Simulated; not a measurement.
Results of a calculation; reference values are marked as such.
Species: U3+. Configuration: [Rn] 5f3.

Level of theory: Dirac Kohn-Sham, HCTH/407, spin-unpolarised, spherical densities, point nucleus; open shells are shared between the two j in proportion to 2j + 1 (a radial shooting solver on a logarithmic mesh with Libxc functionals).

Energy parts (hartree):
total: -28095.9768
kinetic: 34475.2188
electron-nucleus: -72492.7272
Hartree: 10414.5097
exchange-correlation: -492.9780

Orbitals (lengths in bohr, moments of r in powers of bohr; <r^-3> diverges for s and p1/2; r(90%) holds 90 % of the orbital's charge):
orbital	occ.	eigenvalue (hartree)	r(90%)	<r>	<1/r>	<r^-3>
1s1/2	2	-4256.734	0.0253	0.01364	123.0	-
2s1/2	2	-796.1988	0.0894	0.05649	31.08	-
2p1/2	2	-767.7714	0.0775	0.04576	30.96	-
2p3/2	4	-627.0579	0.0910	0.05599	22.79	35330
3s1/2	2	-201.7330	0.217	0.1471	11.30	-
3p1/2	2	-188.8322	0.209	0.1382	11.19	-
3p3/2	4	-156.3903	0.235	0.1566	9.032	8766
3d3/2	4	-136.0154	0.210	0.1350	8.939	1562
3d5/2	6	-129.4260	0.217	0.1404	8.503	1202
4s1/2	2	-52.07384	0.458	0.3197	4.845	-
4p1/2	2	-46.26436	0.461	0.3181	4.731	-
4p3/2	4	-37.79129	0.512	0.3546	3.986	2315
4d3/2	4	-28.55086	0.520	0.3512	3.808	387.0
4d5/2	6	-26.99039	0.536	0.3621	3.655	289.8
4f5/2	6	-14.82681	0.545	0.3513	3.389	71.55
4f7/2	8	-14.41934	0.552	0.3567	3.332	66.96
5s1/2	2	-12.23704	0.941	0.6668	2.149	-
5p1/2	2	-9.98061	0.987	0.6937	2.037	-
5p3/2	4	-7.97049	1.10	0.7727	1.760	546.9
5d3/2	4	-4.67125	1.26	0.8656	1.539	75.45
5d5/2	6	-4.37241	1.30	0.8937	1.481	55.71
5f5/2	1.28571	-0.97925	2.21	1.381	0.9586	6.160
5f7/2	1.71429	-0.94610	2.26	1.415	0.9357	5.625
6s1/2	2	-2.59665	2.07	1.463	0.9103	-
6p1/2	2	-1.93793	2.32	1.625	0.8103	-
6p3/2	4	-1.59649	2.63	1.837	0.7013	90.30

The highest occupied level is 5f7/2 at -25.745 eV. Summed over all electrons, <r^2> = 51.56 bohr^2, which gives a Langevin (diamagnetic) susceptibility term of -40.8 x 10^-6 cm^3/mol. For comparison, the ionisation energy in NIST's Atomic Spectra Database is 37 eV (measured). In exact Kohn-Sham theory the highest level is minus the ionisation energy, but local and semilocal functionals leave it too shallow, through self-interaction and a potential that decays too fast; potentials with the right tail come closer.

Beside tabulated values, note that spin-unpolarised runs miss the spin-polarisation part of the exchange energy of open shells.

Run time: the run behind this took 0.28 s on one thread (processor not recorded).
